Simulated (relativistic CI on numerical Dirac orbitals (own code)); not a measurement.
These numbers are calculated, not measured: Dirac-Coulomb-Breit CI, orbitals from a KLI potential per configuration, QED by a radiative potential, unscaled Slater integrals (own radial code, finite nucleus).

The strongest absorption lines from the ground level of an ion, among the configurations computed and to levels below about 4980 eV (vacuum wavelength in Å, gf): 3.1178 (0.42), 3.6443 (1.3), 3.6957 (0.078), 3.9290 (5.5), 4.0849 (2.9), 4.3723 (0.39), 4.8123 (0.27), 4.9743 (0.18).

Question: Which ion is it?
A. Hg52+
B. At57+
C. Th62+
D. At55+

Answer: B. At57+ has 28 electrons and the ground level 3s2.3p6.3d10 1S_0; the strongest line goes to 3s2.3p6.3d9.4f 1P°_1. The pattern of lines fixes the number of electrons, and along that sequence the line energies rise steadily with the charge (about as its square where n changes within one kind of shell, about linearly where n is kept but much faster in heavy ions where fine structure, which grows about as Z⁴, sets the gap, and irregularly where shells cross), which fixes Z. Configurations outside the model, such as inner-shell arrays, can give stronger lines. At this charge energies of transitions that change n are usually good to better than 1 %, and those within a shell (Δn = 0) to a few per cent.

LS names give the leading component of a level, which can be under half, so a name can repeat, a term be missing and a line seem to break the LS rules.

Run time: the run behind this took 1 s on one thread (processor not recorded).
